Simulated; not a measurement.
`C[O][In]([CH3])[F]` at its PBE0-D4/def2-TZVP geometry, where that method's forces vanish. Charge 0, multiplicity 1. In: def2 effective core potential.

```xyz
11

C    -2.1620    0.6400    0.8614
O    -1.3684   -0.1094   -0.0287
In    0.5945   -0.0041   -0.0431
C     2.0744   -0.9618   -1.2141
F     1.0825    1.2810    1.3606
H    -1.5779    1.2774    1.5347
H    -2.7679   -0.0365    1.4759
H    -2.8465    1.2828    0.2951
H     1.9377   -2.0411   -1.1614
H     3.0557   -0.6892   -0.8303
H     1.9779   -0.6391   -2.2502
```

Problem. What forces (eV/Å) does ωB97M-V/def2-TZVPP give on these atoms? (Estimate.)

Solution. The calculation gave: 
```
C1  -0.223  0.168  0.203
O2   0.180 -0.128 -0.155
In3  0.008 -0.022 -0.025
C4  -0.020  0.005  0.008
F5  -0.005  0.006  0.007
H6  -0.039 -0.053 -0.057
H7   0.054  0.071 -0.055
H8   0.062 -0.059  0.061
H9   0.031  0.091 -0.020
H10 -0.076 -0.037 -0.050
H11  0.027 -0.043  0.084
```

Wall times of runs on this molecule (11 atoms): PBE0-D4/def2-TZVPP single point, 3.1 s; PBE0-D4/def2-TZVP vibrational analysis, 2.9 min. They ran on 4 threads of Arm Neoverse V2. The hosts were shared, so the times are rough. The program was a development build.
